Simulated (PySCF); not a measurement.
## How the electrostatic solvation energy scales with the dielectric constant

System: C₃H₈BeSe (SMILES C[CH](C)[Be][SeH]), singlet, at a GFN2-xTB geometry (such geometries of metal compounds can be far from the true shape). Level: PySCF with PBE0/6-31G. Sums are taken with unrounded values, so a last digit can differ.

IEF-PCM at a fixed geometry gives E(solvent) - E(gas) = -4.72 kcal/mol in 2-propanol (ε = 19.264). Other solvents: dichloromethane (ε = 8.93), toluene (ε = 2.3741), n-hexane (ε = 1.8819).

**Question.** Estimate the other solvents by scaling with f(ε) = (ε - 1)/(2ε + 1) (Onsager, for a dipole).

**Answer.** f = 0.4621 for 2-propanol; each estimate is -4.72 × f(ε)/0.4621.
| solvent | f(ε) | estimate (kcal/mol) | IEF-PCM run (kcal/mol) |
|---|---|---|---|
| dichloromethane | 0.4205 | -4.29 | -4.20 |
| toluene | 0.2390 | -2.44 | -2.19 |
| n-hexane | 0.1851 | -1.89 | -1.66 |
The scaling leaves out higher multipoles, the cavity's shape and the solute's polarisation. Cavity and dispersion terms are in neither column.
